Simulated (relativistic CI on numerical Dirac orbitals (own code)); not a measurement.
**What each ingredient does to the levels of Th⁶⁶⁺**

Base calculation: Dirac-Coulomb-Breit CI, orbitals from a KLI potential per configuration, model QED (radiative potential, 1s self-energy scaled to tabulated hydrogen-like ionisation energies), unscaled Slater integrals.

CI space (outside the closed core [Ne]): 3s2 3p6 3d6, 3s2 3p5 3d7, 3s2 3p4 3d8, 3s 3p6 3d7, 3p6 3d8, 3s 3p5 3d8, 3s2 3p6 3d5 4s, 3s2 3p6 3d5 4p, 3s2 3p4 3d7 4s, 3s2 3p6 3d5 4d, 3s2 3p4 3d7 4p, 3s2 3p5 3d6 4s, 3s2 3p6 3d5 4f, 3s2 3p4 3d7 4d, 3s2 3p5 3d6 4p, 3s 3p5 3d7 4s, 3s2 3p6 3d4 4s2, 3s2 3p5 3d6 4d, 3s 3p6 3d6 4s, 3p6 3d7 4s, 3s2 3p6 3d5 5s, 3s2 3p5 3d5 4s2, 3p6 3d7 4d, 3s 3p6 3d5 4s2. Levels of other configurations are missing.

The lowest level and the first level of each name with at least 55 % of one term (blank where a level has no safe partner in the second run):

```
            Level  Base (eV)  Shift (eV)
 3s2 3p6 3d6 3F_4      0.000       0.000
 3s2 3p6 3d6 3P_0     37.075      -0.007
 3s2 3p6 3d6 3H_6    178.844      +0.017
 3s2 3p6 3d6 3G_5    179.370      +0.016
 3s2 3p6 3d6 3P_1    212.068      +0.008
 3s2 3p6 3d6 3F_3    212.774      +0.008
 3s2 3p6 3d6 5D_2    344.751      +0.031
 3s2 3p6 3d6 5D_0    348.094      +0.030
 3s2 3p6 3d6 3H_5    356.613      +0.032
 3s2 3p6 3d6 1I_6    360.003      +0.032
 3s2 3p6 3d6 1S_0    441.825      +0.013
3s2 3p5 3d7 5G°_6    590.320      -0.317
3s2 3p5 3d7 3P°_0    605.119      -0.317
3s2 3p5 3d7 3F°_4    625.439      -0.317
```

At this charge energies of transitions that change n are usually good to better than 1 %, and those within a shell (Δn = 0) to a few per cent.

Problem. One thing was changed in a second run, which moved the levels as shown. Which?
A. QED terms removed
B. one mean potential for all configurations
C. Breit term removed
D. configuration mixing switched off

Solution. B. One mean potential for all configurations. One potential for all configurations removes the relaxation of the orbitals, which moves whole configurations and changes the integrals a little.

LS names give the leading component of a level, which can be under half, so a name can repeat, a term be missing and a line seem to break the LS rules.

Of two timed runs behind this, the shorter took 15 s of wall time and the longer 16 s, on one thread (processor not recorded).
